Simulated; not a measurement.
Results of a calculation; reference values are marked as such.
Task: Species: Am LXXIV. Configuration: [Ar] 3d4. Level of theory: Dirac Kohn-Sham, PBE, spin-unpolarised, spherical densities, point nucleus; open shells are shared between the two j in proportion to 2j + 1 (a radial shooting solver on a logarithmic mesh with Libxc functionals).

Spin-orbit splittings of the eigenvalues, e(l+1/2) - e(l-1/2), with zeta = 2 splitting/(2l+1) and mean radii in bohr:

| shell | occ. | splitting (eV) | zeta (eV) | <r> j=l-1/2 | <r> j=l+1/2 |
|---|---|---|---|---|---|
| 2p | 6 | ? | ? | 0.04308 | 0.05355 |
| 3p | 6 | 1172 | 781.6 | 0.1254 | 0.1419 |
| 3d | 4 | 245.0 | 98.00 | 0.1210 | 0.1259 |
| 4p | 0 | 443.4 | 295.6 | 0.2515 | 0.2740 |

Estimate the 2p splitting.

Result: 4550 eV (zeta = 3033 eV).

Timing: the run behind this took 0.07 s on one thread of Arm Neoverse V2. The host was shared with other jobs, which can slow a run.
